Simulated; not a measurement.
Reactions of AlBH6OSi, SMILES `[BH2][AlH][O][SiH3]`.

Calculated with an electronic-structure code (gas phase, PBE0-D4/def2-TZVP geometries, no zero-point term in ΔE). CCSD(T)/CBS adds triple-zeta CCSD(T) − MP2 to the extrapolated MP2 energy (def2 sets, frozen cores). This one scheme is used for every species. For Ga, Ge outer-core shells are correlated without core-valence functions, which leaves a few kJ/mol of doubt a bond. Scalar relativity is left out up to krypton. Each species was taken in one conformer, which may not be the lowest.

(1) Order these by ΔE at CCSD(T)/CBS, lowest first. (Estimate.)
A. `[BH2][AlH][O][SiH3]` + `OB(Cl)CF` → `FCB(Cl)O[SiH3]` + `[BH2][AlH][OH]`
B. `[BH2][AlH][O][SiH3]` + `C1=C[SiH2]O1` → `BC1=C[SiH2]O1` + `[AlH2][O][SiH3]`
C. `[BH2][AlH][O][SiH3]` + CH₃OH → `BOC` + `[AlH2][O][SiH3]`
D. `[BH2][AlH][O][SiH3]` + `[CH3][GaH][GeH2][F]` → `[BH2][AlH][O][SiH2]C` + `[F][GeH2][GaH2]`
E. `[BH2][AlH][O][SiH3]` + `BO` → `B[O][AlH][BH2]` + `O[SiH3]`
F. `[BH2][AlH][O][SiH3]` + `B[SiH2]O` → `BO[SiH2]B` + `[AlH2][O][SiH3]`
G. `[BH2][AlH][O][SiH3]` + `CNBN` → `BNBNC` + `[AlH2][O][SiH3]`
H. `[BH2][AlH][O][SiH3]` + `CNB(C)N` → `BNB(C)N` + `[CH3][AlH][O][SiH3]`

Largest T1 diagnostic: 0.014, for `C1=C[SiH2]O1`.

## Answers

(1) H (-249.5 kJ/mol), C (-181.8 kJ/mol), F (-172.7 kJ/mol), G (-153.2 kJ/mol), B (-53.5 kJ/mol), D (-6.4 kJ/mol), A (+7.2 kJ/mol), E (+24.4 kJ/mol).

Wall times of runs on species here (5 to 14 atoms): PBE0-D4/def2-TZVP relaxation (22 runs), 3.8 to 81 s each; PBE0-D4/def2-TZVP vibrational analysis (18 runs), 13 s to 3.6 min each. They ran on 2 to 4 threads of various AMD EPYC, Arm Neoverse and Intel Xeon processors (where recorded). Some hosts were shared, and the program was a development build.
